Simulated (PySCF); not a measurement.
**Spinor energies of Ac⁷¹⁺ (actinium, charge +71)**

Start: [Ar]. Calculated with PySCF 2.14 in an even-tempered Gaussian basis (17 s from 9.2 bohr⁻², ratio 2.6; 15 p from 12 bohr⁻², ratio 2.6; 5 d from 12 bohr⁻², ratio 2.8; 3 f from 180 bohr⁻², ratio 2.8): generalised Hartree-Fock with the X2C-1e Hamiltonian and a Gaussian nucleus; spin-orbit coupling (SO) screened by Boettger's factors.

```tsv
spinor shell	electrons	ε, screened SO (eV)	weight of nominal j (screened SO)	rms radius, screened SO (bohr)
1s1/2	2	-113363.0	1.000	0.0161
2s1/2	2	-25809.0	1.000	0.0644
2p1/2	2	-25100.8	1.000	0.0540
2p3/2	4	-21795.6	1.000	0.0628
3s1/2	2	-10140.9	1.000	0.156
3p1/2	2	-9851.0	1.000	0.148
3p3/2	4	-8977.9	1.000	0.163
```

```
   quantity   screened SO
E (hartree)  -19755.16818
        M_J             0
       ⟨J²⟩         0.000
       ⟨L²⟩         0.132
       ⟨S²⟩         0.132
```

Breit and QED terms are absent; they matter most for the inner s and p1/2 levels.

Densities and radii are taken from the X2C orbitals without a picture-change correction, which distorts them close to the nucleus.
